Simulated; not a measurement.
Results of a calculation; reference values are marked as such.
Problem. All-electron atom: Bh in [Rn] 5f14 6d5 7s2. Code: a radial shooting solver on a logarithmic mesh with Libxc functionals. Model: scalar-relativistic Kohn-Sham, PBE, spin-polarised, spherical densities, point nucleus; open shells are filled with parallel spins first (spin-orbit coupling, left out, can overturn this in heavy ions). Some entries of the table are withheld. Estimate them.

orbital,occ.,eigenvalue (hartree),r(max) (bohr)
1s down,1,-6276.584,0.005884
1s up,1,-6276.584,0.005884
2s up,1,-1249.664,0.03729
2s down,1,-1249.660,0.03729
2p up,3,-963.0271,0.03390
2p down,3,-963.0235,0.03390
3s up,1,-330.2106,0.1073
3s down,1,-330.2095,0.1073
3p up,3,-253.3179,0.1147
3p down,3,-253.3167,0.1147
3d up,5,-203.0982,0.09468
3d down,5,-203.0957,0.09468
4s up,1,-91.62101,0.2379
4s down,1,-91.61793,0.2379
4p up,3,-66.74719,0.2632
4p down,3,-66.74446,0.2632
4d up,5,-47.61176,0.2657
4d down,5,-47.60845,0.2657
4f up,7,-29.16575,0.2251
4f down,7,-29.16264,0.2251
5s up,1,-22.46259,0.4777
5s down,1,-22.45496,0.4777
5p up,3,-14.33080,0.5431
5p down,3,-14.32438,0.5431
5d up,5,-7.53747,0.6002
5d down,5,-7.53132,0.6003
6s up,1,-3.61274,0.9731
6s down,1,-3.57647,0.9705
6p up,3,-1.62394,1.193
6p down,3,-1.55021,1.184
5f up,7,-1.31945,0.6862
5f down,7,-1.30168,0.6857
7s up,1,(1),2.404
7s down,1,(2),2.470
6d up,5,-0.19331,1.670
6d down,0,-0.09721,1.658

Solution. 
(1) 7s up eigenvalue (hartree): -0.29684
(2) 7s down eigenvalue (hartree): -0.21617

Time and hardware: the run behind this took 0.55 s on one thread (processor not recorded).
